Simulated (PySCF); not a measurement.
What settings do to a single point of La(CN)3

The sound run of La(CN)3 (singlet) uses PySCF 2.14.0, RKS BP86, La def2-SVP with ECP46, C def2-SVP, N def2-SVP; non-relativistic Hamiltonian with scalar-relativistic core potentials where named; density fitting; no spin-orbit coupling, grid (50, 194), threshold 1e-8 Eh and 55 cycles, at the relaxed geometry:

```xyz
7

La    0.0000    0.0000   -0.4517
C     2.4048    0.0000    0.1682
N     3.5738    0.0000    0.3421
C    -1.2024    2.0826    0.1682
N    -1.7869    3.0950    0.3421
C    -1.2024   -2.0826    0.1682
N    -1.7869   -3.0950    0.3421
```

There La1 has a Mulliken charge of 1.25 e and the dipole about the centre of mass is 5.33 D. Each run below changes one thing and starts from free metal ions and neutral atoms unless it says otherwise; with 55 cycles, smearing, a level shift and second-order steps follow where DIIS fails, and their cycles count. Energy shifts count from the sound run. On f atoms grids over 110 angular points are at least (60, 302).

| change | outcome | cycles | energy shift (eV) | largest force component (eV/Å) | charge on La1 (e) | dipole about the centre of mass (D) |
| --- | --- | --- | --- | --- | --- | --- |
| N3 put 0.5 Å from La1, limit 56 cycles | not converged | 56 | – | – | – | – |
| cycle limit 8 | not converged | 8 | – | – | – | – |

(1) One further run converged with energy shift (eV) 0.0222, largest force component (eV/Å) 0.06, charge on La1 (e) 1.25, dipole about the centre of mass (D) 5.33. Which change was it?
A. start from a density of up to 30 smeared cycles (not counted)
B. grid (40, 110)
C. threshold 1e-06

(2) And the other changes listed?

Forces carry noise of the integration grid, about 0.01 to 0.03 eV/Å.

## Answers

(1) B.

(2) 
| change | outcome | cycles | energy shift (eV) | largest force component (eV/Å) | charge on La1 (e) | dipole about the centre of mass (D) |
| --- | --- | --- | --- | --- | --- | --- |
| threshold 1e-06 | converged | 8 | 0.0001 | 0.01 | 1.25 | 5.33 |
| start from a density of up to 30 smeared cycles (not counted) | converged | 8 | 0.0000 | 0.01 | 1.25 | 5.33 |

Cost: 7 timed runs behind this (inputs of 7 atoms; 2 unconverged or failed) lasted 3.6 to 88 s of wall time each (median 7.3 s), on 2 threads of Arm Neoverse N1. The hosts were shared with other jobs, which can slow a run.
